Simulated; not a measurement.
Reactions of C₂H₇FO₂Sn (`C[O][SnH]([F])[O]C`).

Computed with an electronic-structure code on PBE0-D4/def2-TZVP structures; ΔE is electronic, products minus reactants. CCSD(T)/CBS adds triple-zeta CCSD(T) − MP2 to the extrapolated MP2 energy (def2 sets, frozen cores). This one scheme is used for every species. Functionals use def2-TZVPP. def2 core potentials past Kr. For Sn, Zr outer-core shells are correlated without core-valence functions, which leaves a few kJ/mol of doubt a bond. Scalar relativity is left out up to krypton. One conformer a species, not always the lowest. Close contacts that the SMILES don't draw, and that count in the energies: S···B 2.08 Å in `B[SiH](F)S`.

```csv
reaction,ωB97X-V (kcal/mol),r2SCAN-D4 (kcal/mol),PBE-D4 (kcal/mol),CCSD(T)/CBS(def2) (kcal/mol)
`C[O][SnH]([F])[O]C` + `B[SiH](F)S` → `C[O][SnH]([SH])[O]C` + `B[SiH](F)F`,-17.5,-13.1,-8.6,-19.2
`C[O][SnH]([F])[O]C` + `OB(O)O[SiH3]` → `C[O][SnH]([F])[O][SiH3]` + `COB(O)O`,-4.9,-4.5,-4.1,-5.0
`C[O][SnH]([F])[O]C` + `C[NH][SnH2][NH]C` → `C[NH][SnH]([F])[O]C` + `C[NH][SnH2][O]C`,-1.0,-0.9,-0.9,-1.0
`C[O][SnH]([F])[O]C` + `[CH3][Al]([OH])[O][SiH3]` → `C[O][SnH]([F])[O][SiH3]` + `C[O][Al]([CH3])[OH]`,1.7,2.1,2.0,1.9
`C[O][SnH]([F])[O]C` + `ClBCl` → `C[O][SnH2][F]` + `COB(Cl)Cl`,-26.3,-26.9,-26.5,-24.5
`C[O][SnH]([F])[O]C` + `C[S][SnH3]` → `C[O][SnH2][F]` + `C[O][SnH2][S]C`,1.3,1.1,0.8,1.3
`C[O][SnH]([F])[O]C` + `[OH][Zr]([OH])([SH])[Cl]` → `C[O][SnH]([F])[Cl]` + `C[O][Zr]([OH])([OH])[SH]`,-9.9,-9.3,-9.8,-9.1
`C[O][SnH]([F])[O]C` + `NCBCl` → `C[O][SnH]([F])[Cl]` + `COBCN`,-27.0,-26.8,-26.1,-26.4
`C[O][SnH]([F])[O]C` + `C[O][Zn][NH2]` → `C[O][SnH]([NH2])[O]C` + `C[O][Zn][F]`,2.9,4.1,4.1,1.7
`C[O][SnH]([F])[O]C` + `CC(F)S` → `C[O][Sn]([F])([F])[O]C` + `CCS`,-24.0,-24.7,-23.7,-26.8
```

Largest T1 diagnostic: 0.017, for `C[O][Zn][F]`.

Wall times of runs on species here (4 to 15 atoms): PBE0-D4/def2-TZVPP single point (28 runs), 0.9 to 12 s each on 2 to 4 threads, plus one NVIDIA H100 GPU for 9 of the runs; PBE0-D4/def2-TZVP vibrational analysis (17 runs), 13 s to 4.3 min each on 2 to 4 threads, plus one NVIDIA H100 GPU for 2 of the runs. They ran on various AMD EPYC, Arm Neoverse and Intel Xeon processors (where recorded). Some hosts and some GPUs were shared, and the program was a development build.
